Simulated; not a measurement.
All-electron atom: Kr III in [Ar] 3d10 4s2 4p3 4f1 (not the ground configuration). All-electron calculation, Dirac Kohn-Sham, LDA (Slater exchange, Perdew-Wang correlation), spin-unpolarised, spherical densities, finite nucleus; open shells fill j = l - 1/2 first; Fermi nuclear charge, rms radius 4.1884 fm. Program: a radial shooting solver on a logarithmic mesh with Libxc functionals.

Normalised radial functions P(r) = r R(r) (large component), r in bohr:

r	3d5/2	4p3/2	4d3/2
0.003979	0.0000	0.0028	0.0000
0.006228	0.0002	0.0065	0.0001
0.009826	0.0007	0.0150	0.0002
0.01538	0.0025	0.0329	0.0007
0.02407	0.0086	0.0683	0.0024
0.03768	0.0281	0.1296	0.0076
0.05944	0.0866	0.2134	0.0231
0.09304	0.2334	0.2667	0.0614
0.1456	0.5337	0.1780	0.1380
0.2279	0.9730	-0.1235	0.2431
0.3596	1.3151	-0.4173	0.2959
0.5629	1.2083	-0.2297	0.1674
0.881	0.7076	0.4257	-0.1677
1.379	0.2313	0.8622	-0.5489
2.176	0.0311	0.6120	-0.6780
3.405	0.0012	0.1700	-0.4301
5.33	0.0000	0.0140	-0.1245
8.342	0.0000	0.0002	-0.0106
13.16	0.0000	0.0000	-0.0001

3d5/2: eigenvalue -115.58 eV, 0 radial nodes, <r> = 0.555 bohr, 90 % of the charge inside 0.909 bohr. 4p3/2: eigenvalue -37.502 eV, 2 radial nodes at r = 0.195, 0.671 bohr, <r> = 1.68 bohr, 90 % of the charge inside 2.49 bohr. 4d3/2 (empty): eigenvalue -17.098 eV, 1 radial node at r = 0.723 bohr, <r> = 2.42 bohr, 90 % of the charge inside 3.72 bohr.

Run time: the calculation behind this took 0.16 s on one thread (processor not recorded).
